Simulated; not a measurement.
All-electron atom: neutral cadmium in [Kr] 4d10 5s2 (the NIST ground configuration).

All-electron calculation, scalar-relativistic Kohn-Sham, AM05, spin-polarised, spherical densities, finite nucleus; Fermi nuclear charge, rms radius 4.6087 fm. Program: a radial shooting solver on a logarithmic mesh with Libxc functionals.

Energy parts (eV):
part                       energy
total                 -152103.766
kinetic                158234.056
electron-nucleus      -367893.429
Hartree                 61621.990
exchange-correlation    -4066.383

Orbitals (lengths in bohr, moments of r in powers of bohr; r(max) is where P^2 peaks; r(90%) holds 90 % of the orbital's charge):
orbital	occ.	eigenvalue (eV)	<r^2>	r(90%)	r(max)
1s	2	-26494.07	0.001252	0.0546	0.01970
2s	2	-3934.205	0.02047	0.204	0.1113
2p	6	-3531.655	0.01612	0.187	0.08901
3s	2	-732.7439	0.1472	0.528	0.3242
3p	6	-600.7036	0.1483	0.538	0.3174
3d	10	-393.6997	0.1334	0.529	0.2655
4s	2	-105.6852	0.8760	1.28	0.7948
4p	6	-66.8306	1.057	1.42	0.8449
4d	10	-11.7190	2.035	2.07	0.9815
5s	2	-5.6464	9.640	4.38	2.327

The highest occupied level is 5s at -5.646 eV. Summed over all electrons, <r^2> = 50.38 bohr^2, which gives a Langevin (diamagnetic) susceptibility term of -39.9 x 10^-6 cm^3/mol. The electron density at the nucleus is 1.632e+05 e/bohr^3 (large components only).

Run time: the run behind this needed 0.2 s (wall time) on one thread (processor not recorded).
